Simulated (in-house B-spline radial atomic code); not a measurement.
Atomic self-consistent-field run: Mt7+. Computed with a B-spline radial code for spherical atoms: scalar-relativistic (X2C) BHandHLYP, spin-polarised, spherical fractional occupations, exact exchange averaged over the configuration, Fermi nucleus of rms radius 6.01962 fm.

Command:
```bash
python run_scf.py task.json out
```
Settings (nuclear radius in fm, mass in u):
```
Z                109
configuration    [Rn] 5f14 6d2
hamiltonian      x2c
method           bhandhlyp
spin_polarised   True
nucleus          fermi
rms_radius       6.01962
atomic_mass      277.15353
speed_of_light   137.035999084
exact_exchange   averaged over the configuration
```

Output (hartree, bohr):
```
 radial grid: 67 intervals, B-splines of order 8, outer radius 24.9351 bohr

 iter        energy (Eh)    residual
    1      -43644.608229    2.83e+00
    2      -43662.787663    7.30e-01
    3      -43671.388151    1.62e-01
    4      -43671.729202    5.84e-02
    5      -43671.764433    1.81e-02
    6      -43671.767768    2.97e-03
    7      -43671.767856    1.24e-03
    8      -43671.767890    7.85e-05
    9      -43671.767890    3.30e-06
   10      -43671.767890    2.82e-07

 total energy                    -43671.76789
 kinetic                           60547.6818
 electron-nucleus                -119026.1915
 Hartree                           15479.8393
 exact exchange                     -330.8001
 exchange-correlation               -342.2975

 orbital      occ     eigenvalue          <r>       <r^2>       <1/r>       r_max
 1s up      1.000     -6544.9023   0.00928516  0.00013032     215.328     0.00452
 1s down    1.000     -6544.9027   0.00928516  0.00013032     215.328     0.00452
 2s up      1.000     -1319.8741    0.0420981  0.00218107     53.4533      0.0359
 2s down    1.000     -1319.8691     0.042098  0.00218107     53.4534      0.0359
 2p up      3.000     -1027.9163    0.0418803  0.00217885     31.5604     0.03184
 2p down    3.000     -1027.9108    0.0418802  0.00217884     31.5604     0.03184
 3s up      1.000      -355.3172     0.111928   0.0145282     18.0192      0.1044
 3s down    1.000      -355.3157     0.111928   0.0145281     18.0192      0.1044
 3p up      3.000      -276.5447     0.119782   0.0167999     12.3672      0.1108
 3p down    3.000      -276.5430     0.119781   0.0167997     12.3673      0.1108
 3d up      5.000      -219.3484     0.111876   0.0146298     10.7082     0.09234
 3d down    5.000      -219.3443     0.111877   0.0146301     10.7081     0.09234
 4s up      1.000      -103.1478     0.240667   0.0656141     7.42698      0.2318
 4s down    1.000      -103.1431      0.24067   0.0656154     7.42676      0.2318
 4p up      3.000       -77.3539     0.265574   0.0803094      5.5484      0.2547
 4p down    3.000       -77.3496     0.265574   0.0803088     5.54828      0.2547
 4d up      5.000       -55.7282      0.27663   0.0880365     4.82711      0.2594
 4d down    5.000       -55.7218     0.276639   0.0880408     4.82688      0.2594
 5s up      1.000       -28.7320      0.48086    0.258753     3.31287      0.4647
 5s down    1.000       -28.7196     0.480901    0.258806     3.31274      0.4647
 5p up      3.000       -20.1504     0.547855    0.337015     2.57751      0.5238
 5p down    3.000       -20.1387     0.547968    0.337144     2.57676      0.5239
 4f up      7.000       -36.1545     0.263925   0.0803686     4.43925      0.2191
 4f down    7.000       -36.1509     0.263916   0.0803627     4.43936      0.2191
 5d up      5.000       -12.3832     0.626459    0.444804     2.14675      0.5819
 5d down    5.000       -12.3707     0.626371    0.444541     2.14643      0.5821
 6s up      1.000        -7.7284     0.999273     1.11148     1.42403       0.937
 6s down    1.000        -7.6801     0.994438     1.10069     1.43372      0.9346
 6p up      3.000        -5.3603      1.20538     1.61792     1.09483       1.115
 6p down    3.000        -5.2700      1.19978     1.60408     1.10271        1.11
 5f up      7.000        -5.4189     0.767872    0.686383     1.68814      0.6545
 5f down    7.000        -5.4029      0.76458    0.679648     1.69384       0.654
 6d up      2.000        -3.3219      1.55814     2.71246    0.819803       1.409
```

Time taken, with all properties: 1.2 s on 1 thread of Arm Neoverse N1 (shared host).

One-electron X2C: radii and densities carry no picture-change correction, so inner-shell <1/r> comes out high (for 1s by about 2 % at Z = 33, 5 % at 54, 10 % at 75, 30 % at 118) and <r> low.
